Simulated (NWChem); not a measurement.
```csv
,SMILES,formula,geometry optimised at
A,[NH2][Nb](=[O])([F])[F],NbNH2OF2,PBE-D3(BJ)/def2-SVP
B,C1=C[Si@@H](O1)C=O,C3H4O2Si,PBE0/def2-SVP
C,[Cl][Y]([Cl])[Cl],YCl3,PBE0/def2-SVP
D,[SnH4],SnH4,PBE0/def2-SVP
```

Problem. Rank by lowest singlet excitation energy, lowest first, as NWChem gives it at PBE/def2-SVP, full TDDFT; def2 core potentials past Kr. Flexible species stand in one conformer each, which need not be the lowest.

Solution. B (2.93 eV), C (3.98 eV), A (4.71 eV), D (8.16 eV)
